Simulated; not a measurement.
Computed with an electronic-structure code on PBE0-D4/def2-TZVP structures; ΔE is electronic, products minus reactants. CBS: MP2 limit from def2 TZ/QZ plus the TZ coupled-cluster correction, frozen cores. This one scheme is used for every species. Functionals use def2-TZVPP. B3LYP here is the variant with VWN-RPA as its local correlation; programs differ in this. def2 core potentials past Kr. For Ge, I outer-core shells are correlated without core-valence functions, which leaves a few kJ/mol of doubt a bond. Scalar relativity is left out up to krypton. One conformer a species, not always the lowest.

Consider the ligand exchange at a Ge–C bond: `CC#[C][GeH2][OH]` + HI → `[OH][GeH2][I]` + `C#CC`.

```tsv
level	ΔE (kcal/mol)	difference from CCSD(T)/CBS
PBE-D4	-16.8	-0.9
PBE0-D4	-16.9	-1.0
ωB97X-V	-15.8	0.1
ωB97M-V	-16.2	-0.3
B2PLYP	-15.8	0.1
r2SCAN	-16.7	-0.8
PBE0	-16.9	-1.0
B3LYP	-16.6	-0.7
HF/def2-TZVPP	-16.7	-0.8
MP2/def2-TZVPP	-14.6	1.3
SCS-MP2/def2-TZVPP	-14.0	1.9
CCSD/def2-TZVPP	-13.6	2.3
CCSD(T)/def2-TZVPP	-13.4	2.5
HF/def2-QZVPP	-16.9	-1.0
SCS-MP2/def2-QZVPP	-15.4	0.5
CCSD/CBS(def2)	-16.1	-0.2
CCSD(T)/CBS	-15.9	0
```

Largest T1 diagnostic among the species: 0.012.

In def2-TZVPP, CCSD(T) changes the Hartree–Fock value by +3.3 kcal/mol (the triples alone add +0.2 kcal/mol) and MP2 changes it by +2.1 kcal/mol.

CCSD(T)/CBS has its own doubt, a few kJ/mol and more with outer-core shells, so smaller differences from it don't rank the levels.

Wall-clock times of runs on species here (2 to 11 atoms): PBE-D4/def2-TZVPP single point (4 runs), 0.4 to 4.5 s each on 2 to 4 threads; CCSD(T)/def2-QZVPP single point, 2.6 s on 2 threads; PBE0-D4/def2-TZVP relaxation (4 runs), 2 to 43 s each on 2 to 4 threads; CCSD(T)/def2-TZVPP single point (4 runs), 0.8 s to 3.5 min each on 2 to 4 threads. They ran on Arm Neoverse V1 or Arm Neoverse V2 (where recorded). Some hosts were shared with other jobs. The program was a development build.
